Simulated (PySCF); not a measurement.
The 43-electron isoelectronic series, spin-free X2C

All values are computed (PySCF 2.14, energy differences of UHF-based or UKS calculations, no spin-orbit coupling). Each ion has its own even-tempered basis scaled to its charge (18s14p8d4f3g for the first); frozen: [Ar] 3d10. Ionisation energies in eV.

| ion | configuration | UHF | LDA | PBE | PBE0 | r2SCAN | MP2 (outer shells) | NIST (with spin-orbit, Breit and QED) |
| --- | --- | --- | --- | --- | --- | --- | --- | --- |
| Bh⁶⁴⁺ | [Kr] 4d7 (4F) | 4530.6 | 4532.5 | 4532.9 | 4532.9 | 4532.7 | 4530.8 | 4486 ± 24 (t) |
| Mt⁶⁶⁺ | [Kr] 4d7 (4F) | 4790.0 | 4791.9 | 4792.4 | 4792.4 | 4792.1 | 4790.2 | 4740 ± 40 (t) |
| Ds⁶⁷⁺ | [Kr] 4d7 (4F) | 4923.4 | 4925.3 | 4925.8 | 4925.8 | 4925.5 | 4923.7 | 4870 ± 40 (t) |

Question: Interpolate the row of Hs⁶⁵⁺.

Answer: configuration [Kr] 4d7 (4F); UHF 4659.3; LDA 4661.2; PBE 4661.7; PBE0 4661.7; r2SCAN 4661.5; MP2 (outer shells) 4659.6; NIST (with spin-orbit, Breit and QED) 4610 ± 30 (t).

Each ion has its own basis, which adds noise of up to about 0.1 % along the series.

NIST values marked (s) are semi-empirical, (t) theoretical. Open shells are high-spin determinants of the terms that Hund's rules give; for the heavier ions, far from LS coupling, these are not the ground levels.

Spin-orbit coupling of the open shells is absent from the calculated values and included in NIST's; it grows fast with Z.
